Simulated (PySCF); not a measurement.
## Orbital picture of AtN⁺

LDA at R = 2.055 Å; PySCF, scalar-relativistic core potentials, basis sets At def2-SVP with ECP60, N def2-SVP. State: ²Π (doublet), unpaired electrons π ↑. Only the outer orbitals are listed, counted within each symmetry, core potentials removing the inner ones.

```csv
spin,orbital,occ.,ε (eV),on At (%),main shells (%)
α,5σ,1,-29.51,68,"66 At s, 27 N s"
α,6σ,1,-24.99,39,"61 N s, 32 At s"
α,7σ,1,-16.46,37,"52 N p, 36 At p, 11 N s"
α,3π,1,-15.97,48,"52 N p, 47 At p"
α,3π,1,-15.79,44,"56 N p, 43 At p"
α,4π,1,-13.27,58,"57 At p, 42 N p"
α,4π,0,-13.45,54,"53 At p, 46 N p"
α,8σ,0,-10.09,66,"58 At p, 36 N p"
α,9σ,0,-1.61,102,95 At s
β,5σ,1,-29.18,79,"78 At s, 17 N s"
β,6σ,1,-23.92,32,"68 N s, 21 At s, 10 At p"
β,7σ,1,-15.79,41,"44 N p, 40 At p, 15 N s"
β,3π,1,-15.59,76,"76 At p, 24 N p"
β,3π,1,-14.92,78,"77 At p, 22 N p"
β,4π,0,-12.61,27,"73 N p, 24 At p"
β,4π,0,-11.81,25,"74 N p, 23 At p"
β,8σ,0,-9.59,59,"51 At p, 43 N p"
```

Question: Which are the highest filled and the lowest empty level, where do they sit, and how wide is the gap?

Answer: Highest filled α 4π at -13.27 eV (in %: 57 At p, 42 N p); lowest empty α 4π at -13.45 eV (in %: 53 At p, 46 N p); the gap at LDA is -0.18 eV. Both belong to one degenerate shell, split only by its one-sided filling, so this is no excitation gap.

- bond order (Mayer): 2.21
- ⟨S²⟩: 0.842
- charge on At (Mulliken, basis-dependent): 0.98
- charge on At (Löwdin, basis-dependent): 1.00
- dipole moment (positive dipole points towards N; it is taken about the centre of mass and depends on that origin): -0.83 D

Shares are Mulliken populations and can fall outside 0 to 100 %.

Spin–orbit coupling is left out, which matters for elements this heavy, above all for dissociation energies. Counting both spins, an empty level lies below a filled one in this solution, because spin and occupation are held. The state was picked by a PBE0 search and need not be the measured ground state.
